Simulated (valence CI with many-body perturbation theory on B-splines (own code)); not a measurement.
**Fr⁷⁴⁺ in three bases**

Computed by configuration interaction combined with many-body perturbation theory (CI+MBPT): three valence electrons over a frozen Dirac-Fock core [Ne], radial functions for each j: 9 s, 9 p, 8 d, 6 f, 3 g, 1 h, with the one-electron correlation potential Σ1, the two-electron term Σ2, the three-electron term Σ3, Breit, model QED; selected CI, second order for the rest (own B-spline code, finite nucleus).

No measured spectrum was set against this ion. As an estimate, large intervals hold to a few tenths of a per cent, small ones and those within an open d or f shell to about a per cent.

The reference run has the lowest level (3s^2 3p1/2) J=1/2 and an ionisation energy of 10070.3 eV. Its largest variational space holds 8323 state functions.

Levels are named by their leading jj configuration (3d3/2^4 stands for four electrons in 3d with j = 3/2), which in mixed levels can hold well under half, so a name can repeat and another be missing. Letters in brackets count levels of one name in rising energy.

Changed runs:
A. basis 6 s, 6 p, 5 d, 3 f, 1 g
B. basis 5 s, 5 p, 4 d, 2 f

Excitation energies of the reference run in cm⁻¹, and shifts in cm⁻¹:

```tsv
Level	Reference	A	B
(3s 3p1/2^2) J=1/2	1774960	-46	-91
(3s^2 3p3/2) J=3/2	6432750	-41	-115
(3s 3p1/2 3p3/2) J=3/2 [a]	7893030	-223	-680
(3s 3p1/2 3p3/2) J=5/2	8078820	-43	-167
(3s 3p1/2 3p3/2) J=3/2 [b]	8261770	-31	-114
(3s 3p1/2 3p3/2) J=1/2	8381220	-6.7	+39
(3s^2 3d3/2) J=3/2	8778520	+291	+934
(3s 3p1/2 3d3/2) J=3/2 [a]	9945810	-125	-407
(3s^2 3d5/2) J=5/2	10062400	+235	+639
(3p1/2^2 3p3/2) J=3/2	10091000	-78	-189
(3s 3p1/2 3d3/2) J=5/2	10162700	+102	+183
(3s 3p1/2 3d3/2) J=1/2	10435900	+205	+544
Ionisation energy (eV)	10070.3	-0.022	-0.077
```

Timing: 3 timed runs behind this took 14 to 27 s of wall time each, on one thread of Arm Neoverse N1. The hosts were shared, so the times are rough.
